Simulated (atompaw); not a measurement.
**Building the PAW (atompaw) potential for calcium (PBEsol, scalar-relativistic).**

Input for atompaw 4.2.0.5:

```
Ca 20
GGA-PBESOL scalarrelativistic loggrid 1500 logderivrange -5 5 251
4 4 3 0 0 0
4 0 1
4 1 0
3 2 0
0 0 0
c
c
c
v
c
v
v
v
2
2.90 2.70 2.55 1.90
y
2.45
n
n
y
0.75
n
custom polynom gramschmidtortho sinc
bessel
2.90
2.90
1.35
2.50
2.90
2.35
PWSCFOUT
UPFDX 0.0125d0 UPFXMIN -7.d0 UPFZMESH 20.d0
END
```

Command:

```bash
atompaw < Ca.input > Ca.log
```

Resulting log (summary file):

```
Completed calculations for Ca (AE)

 Exchange-correlation type: GGA, Perdew-Burke-Ernzerhof modified (PBEsol)

 Radial integration grid is logarithmic
 r0 =   4.0659520E-04 h =   8.1319041E-03   n =      1500 rmax =   8.0000000E+01

 Scalar relativistic calculation

 AEatom converged in  26 iterations
   nz     =  20.00
   delta  =       4.534670262362E-17

 All Electron Orbital energies:
  n  l      occupancy      energy
  1  0      2.0000000E+00 -2.9040024E+02
  2  0      2.0000000E+00 -3.0926392E+01
  3  0      2.0000000E+00 -3.9595379E+00
  4  0      1.0000000E+00 -6.5728611E-01
  2  1      6.0000000E+00 -2.5098733E+01
  3  1      6.0000000E+00 -2.5602188E+00
  4  1      0.0000000E+00 -4.3449294E-01
  3  2      0.0000000E+00 -6.1299472E-01

 Total energy
   Total                    :    -1358.47320839172835

 ---
 Completed calculations for Ca (SC)

 Exchange-correlation type: GGA, Perdew-Burke-Ernzerhof modified (PBEsol)

 Radial integration grid is logarithmic
 r0 =   4.0659520E-04 h =   8.1319041E-03   n =      1500 rmax =   8.0000000E+01

 Scalar relativistic calculation

 SCatom converged in   1 iterations
   nz     =  20.00
   delta  =       8.715349025229E-19

 Valence Electron Orbital energies:
  n  l      occupancy      energy
   4  0      1.0000000E+00 -6.5728611E-01
   3  1      6.0000000E+00 -2.5602188E+00
   4  1      0.0000000E+00 -4.3449294E-01
   3  2      0.0000000E+00 -6.1299472E-01

 Total energy
   Total                    :    -1358.47320839200916
   Valence                  :     -104.78381738390360

 PAW parameters:
       lmax =            2
         rc =    2.9218226590273684
        irc =         1093
   rc_shape =    2.7155918351596120
    rc_vloc =    2.5653061243900734
    rc_core =    1.9141532637893863
   Vloc: truncated form - Vps(r)=A.sin(qr)/r for r<rc
   Projector type: polynomial pseudization + Gram-Schmidt ortho.
   Sinc^2 compensation charge shape zeroed at   2.7156E+00

 Number of basis functions     6
 No.   n  nodes  l      Energy         Cp coeff         Occ
  1    4    3    0   -0.6572861E+00  0.1000000E+01  0.1000000E+01
  2  999    4    0    0.2450000E+01  0.9736685E-01  0.0000000E+00
  3    3    1    1   -0.2560219E+01  0.1000000E+01  0.6000000E+01
  4    4    2    1   -0.4344929E+00 -0.1609874E+02  0.0000000E+00
  5    3    0    2   -0.6129947E+00  0.1000000E+01  0.0000000E+00
  6  999    1    2    0.7500000E+00  0.8207885E+00  0.0000000E+00

 Eigenvalues of overlap operator (in the basis of projectors):
    1        6.26985644E-03
    2        5.27724454E-01
    3        3.61815381E+00
    4        4.66417105E+00
    5        3.42117088E+01
    6        3.97402368E+04

 Orbital leakage outside PAW augmentation regions
   orb  is_core?  %out_of_sphere
   1 0    T           0.00
   2 0    T           0.00
   3 0    T           0.20
   4 0    F          69.29
   2 1    T           0.00
   3 1    F           0.84
   4 1    F          84.91
   3 2    F          17.11

 Summary of PAW energies
   Total valence energy     :   -104.78381675466429
   Smooth energy            :     19.90924279690755
   One center               :   -124.69305955157184
   Smooth kinetic           :     22.27474237738943
   Vloc energy              :      4.37805296360331
   Smooth exch-corr         :     -8.00679677085800
   One-center xc            :    -61.88433697223903
```

The run took about 1.9 s on one core of a shared server CPU.
